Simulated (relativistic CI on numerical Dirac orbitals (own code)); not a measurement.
# Rf2+: what numerical and physical settings do to a radial Dirac CI calculation

Reference input:

```
atom Rf  Z=104  charge=2  electrons=102
nucleus A=267  rms_radius_fm=5.9532
hamiltonian dirac-coulomb  breit=on  qed=on  c_scale=1
orbitals kli  potential=per-configuration
slater_scale 1
correlation none
mixing on
grid step=0.0125 r_max=107.9
scf mixing=0.4 start=green max_iterations=150 tolerance=2e-08 node_fill=0.05
configurations
  [Rn] 5f14 7s2
  [Rn] 5f14 6d 7s
  [Rn] 5f14 6d2
end
```

Computed lowest total energy -38589.69524 Ha, first excitation 6634.9 cm⁻¹, 39 SCF steps. Runs with settings changed; * marks those that are bad on purpose (the QED terms keep the true α when c is scaled):

| Changed | Outcome | Lowest level | ΔE (Ha) | First excitation (cm⁻¹) | SCF steps | Message |
| --- | --- | --- | --- | --- | --- | --- |
| nuclear radius 7.7392 fm, iteration limit 30 | converged | 7s2 1S_0 | 25.4 | 6389.7 | 39 |  |
| SCF tolerance 1e-06, speed of light × 2, node fill of the KLI weights 0.2 | converged | 6d2 3F_2 | 3460 | 1452.4 | 33 |  |
| nuclear radius 5.3579 fm, node fill of the KLI weights 0.5, SCF tolerance 1e-05 | converged | 7s2 1S_0 | -8.02 | 6072.0 | 32 |  |
| node fill of the KLI weights 0.2 | converged | 7s2 1S_0 | -0.0214 | 6359.4 | 39 |  |
| configuration list: repeat * | refused |  |  |  | 0 | a configuration is listed twice |
| end of the grid at 26.98 bohr * | converged | 7s2 1S_0 | -7.28e-12 | 6634.9 | 39 |  |

With so few configurations and no correlation, terms lie too far apart (by 10 to 50 % near neutrality), their order can be wrong, and levels of other configurations are missing.
